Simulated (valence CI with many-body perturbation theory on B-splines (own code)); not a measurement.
## Th XLII: E2, M1 decay

Calculated by relativistic CI+MBPT: three valence electrons over a frozen Dirac-Fock core [Kr] 4d10, a basis of 8 s, 8 p, 9 d, 9 f, 6 g, 3 h, 2 i functions for each j, with the one-electron correlation potential Σ1 (screened to all orders), the two-electron term Σ2, the three-electron term Σ3, Breit, model QED; selected single and double excitations, second order for the rest (own B-spline code, finite nucleus).

No measured spectrum was set against this ion. As an estimate, large intervals hold to a few tenths of a per cent, small ones and those within an open d or f shell to about a per cent. Core correlation moves these levels by up to 7100 cm⁻¹, and in measured spectra 5 to 20 % of such shifts remained as error; rates that hang on mixing are uncertain with them. Only levels of the ground parity were solved; by the run's estimate the other parity begins above the list, which can be wrong where configurations are misplaced.

Lines 1 to 50 of 120 in falling wavelength, among levels below 496510 cm⁻¹, chosen from the decays that carry over 1 % of a level's rate. Wavelengths and rates use the calculated energies. Electric multipoles are in the length gauge, E1 and E2 with the static RPA response of the core. Weak lines are less certain than strong ones. Lines between different terms over intervals too small for the method are left out, as are lines whose strength nearly cancels.

Levels are named by their leading jj configuration (3d3/2^4 stands for four electrons in 3d with j = 3/2), which in mixed levels can hold well under half, so a name can repeat and another be missing. Letters in brackets count levels of one name in rising energy.

```tsv
λ vac (Å)	Upper	Lower	Type	A (s⁻¹)	Branch %
4509	(4f5/2^2 4f7/2) J=7/2 [a]	(4f5/2^2 4f7/2) J=9/2 [a]	M1	1.46e+02	4.1
3666	(4f5/2^2 4f7/2) J=15/2	(4f5/2^2 4f7/2) J=13/2	M1	2.49e+02	100.0
3329	(4f5/2 4f7/2^2) J=1/2	(4f5/2 4f7/2^2) J=3/2 [a]	M1	1.93e+02	1.1
3276	(4f5/2 4f7/2^2) J=15/2	(4f5/2 4f7/2^2) J=13/2 [a]	M1	2.06e+02	1.2
3255	(4f5/2^2 4f7/2) J=9/2 [a]	(4f5/2^2 4f7/2) J=11/2 [a]	M1	2.24e+02	1.4
3072	(4f5/2^2 4f7/2) J=9/2 [b]	(4f5/2^2 4f7/2) J=7/2 [b]	M1	5.92e+02	19.6
2998	(4f5/2^3) J=5/2	(4f5/2^3) J=3/2	M1	6.57e+01	97.7
2329	(4f5/2^2 4f7/2) J=1/2	(4f5/2^2 4f7/2) J=3/2 [a]	M1	4.89e+02	4.1
2268	(4f5/2^2 4f7/2) J=3/2 [b]	(4f5/2^2 4f7/2) J=3/2 [a]	M1	8.40e+02	13.9
2242	(4f5/2^2 4f7/2) J=13/2	(4f5/2^2 4f7/2) J=11/2 [a]	M1	2.00e+03	100.0
2231	(4f5/2 4f7/2^2) J=13/2 [b]	(4f5/2 4f7/2^2) J=11/2 [a]	M1	1.23e+02	1.1
2200	(4f5/2 4f7/2^2) J=11/2 [b]	(4f5/2 4f7/2^2) J=9/2 [a]	M1	7.51e+02	4.8
2178	(4f5/2^2 4f7/2) J=3/2 [b]	(4f5/2^2 4f7/2) J=5/2 [a]	M1	2.39e+02	4.0
2146	(4f5/2^2 4f7/2) J=5/2 [b]	(4f5/2^2 4f7/2) J=5/2 [a]	M1	2.46e+02	1.7
2122	(4f5/2 4f7/2^2) J=7/2 [c]	(4f5/2 4f7/2^2) J=5/2 [b]	M1	9.04e+02	4.7
1987	(4f5/2^2 4f7/2) J=5/2 [a]	(4f5/2^3) J=5/2	M1	6.28e+02	5.7
1949	(4f5/2^2 4f7/2) J=11/2 [b]	(4f5/2^2 4f7/2) J=13/2	M1	2.28e+02	9.6
1918	(4f5/2^2 4f7/2) J=3/2 [a]	(4f5/2^3) J=5/2	M1	3.57e+02	3.5
1871	(4f5/2^2 4f7/2) J=7/2 [a]	(4f5/2^3) J=5/2	M1	4.06e+01	1.1
1820	(4f5/2^2 4f7/2) J=9/2 [b]	(4f5/2^2 4f7/2) J=7/2 [a]	M1	3.95e+01	1.3
1793	(4f5/2 4f7/2^2) J=17/2	(4f5/2 4f7/2^2) J=15/2	M1	1.07e+03	10.4
1792	(4f5/2 4f7/2^2) J=11/2 [a]	(4f5/2^2 4f7/2) J=11/2 [b]	M1	4.49e+02	2.5
1588	(4f5/2 4f7/2^2) J=3/2 [a]	(4f5/2^2 4f7/2) J=5/2 [b]	M1	1.41e+03	4.9
1570	(4f5/2 4f7/2^2) J=3/2 [a]	(4f5/2^2 4f7/2) J=3/2 [b]	M1	3.12e+02	1.1
1534	(4f5/2^2 4f7/2) J=11/2 [b]	(4f5/2^2 4f7/2) J=9/2 [a]	M1	7.72e+02	32.6
1490	(4f5/2 4f7/2^2) J=9/2 [a]	(4f5/2^2 4f7/2) J=7/2 [b]	M1	8.64e+02	2.7
1441	(4f5/2 4f7/2^2) J=7/2 [b]	(4f5/2 4f7/2^2) J=9/2 [b]	M1	7.91e+02	4.6
1440	(4f5/2 4f7/2^2) J=7/2 [b]	(4f5/2^2 4f7/2) J=7/2 [c]	M1	1.75e+03	10.2
1382	(4f5/2 4f7/2^2) J=13/2 [a]	(4f5/2^2 4f7/2) J=13/2	M1	3.11e+03	8.5
1372	(4f5/2^2 4f7/2) J=7/2 [c]	(4f5/2^2 4f7/2) J=9/2 [b]	M1	5.14e+02	5.4
1371	(4f5/2 4f7/2^2) J=9/2 [b]	(4f5/2^2 4f7/2) J=9/2 [b]	M1	4.94e+03	20.1
1368	(4f5/2 4f7/2^2) J=7/2 [a]	(4f5/2^2 4f7/2) J=7/2 [b]	M1	9.37e+02	3.4
1322	(4f5/2 4f7/2^2) J=15/2	(4f5/2^2 4f7/2) J=15/2	M1	6.84e+03	39.7
1319	(4f5/2^2 4f7/2) J=7/2 [b]	(4f5/2^3) J=5/2	M1	1.25e+04	94.9
1297	(4f5/2^2 4f7/2) J=9/2 [b]	(4f5/2^2 4f7/2) J=9/2 [a]	M1	1.60e+03	53.0
1266	(4f5/2 4f7/2^2) J=5/2 [a]	(4f5/2^2 4f7/2) J=3/2 [b]	M1	1.90e+03	9.6
1257	(4f5/2 4f7/2^2) J=13/2 [b]	(4f5/2 4f7/2^2) J=13/2 [a]	M1	7.77e+02	6.9
1250	(4f5/2 4f7/2^2) J=11/2 [b]	(4f5/2^2 4f7/2) J=9/2 [b]	M1	2.52e+03	16.0
1205	(4f5/2 4f7/2^2) J=7/2 [c]	(4f5/2^2 4f7/2) J=7/2 [c]	M1	3.23e+03	16.9
1195	(4f5/2^2 4f7/2) J=5/2 [a]	(4f5/2^3) J=3/2	M1	1.03e+04	94.3
1186	(4f5/2^2 4f7/2) J=7/2 [c]	(4f5/2^2 4f7/2) J=5/2 [b]	M1	6.28e+03	65.7
1170	(4f5/2^2 4f7/2) J=3/2 [a]	(4f5/2^3) J=3/2	M1	9.73e+03	96.5
1136	(4f5/2^3) J=5/2	(4f5/2^3) J=9/2	E2	1.55e+00	2.3
1129	(4f5/2^2 4f7/2) J=11/2 [a]	(4f5/2^3) J=9/2	M1	2.20e+04	100.0
1117	(4f5/2 4f7/2^2) J=9/2 [a]	(4f5/2^2 4f7/2) J=7/2 [a]	M1	6.98e+03	21.7
1110	(4f7/2^3) J=9/2 [a]	(4f5/2 4f7/2^2) J=11/2 [a]	M1	1.31e+03	4.9
1088	(4f5/2 4f7/2^2) J=11/2 [b]	(4f5/2^2 4f7/2) J=11/2 [b]	M1	9.74e+03	61.9
1070	(4f7/2^3) J=9/2 [a]	(4f5/2 4f7/2^2) J=7/2 [a]	M1	8.42e+03	31.6
1067	(4f5/2 4f7/2^2) J=1/2	(4f5/2^2 4f7/2) J=3/2 [b]	M1	1.34e+04	76.9
1062	(4f7/2^3) J=15/2	(4f5/2 4f7/2^2) J=15/2	M1	1.07e+04	27.0
```

Run time: the calculation behind this took 86 s on one thread of AMD EPYC 9R14 (Zen 4). The host was shared, so the time is rough.
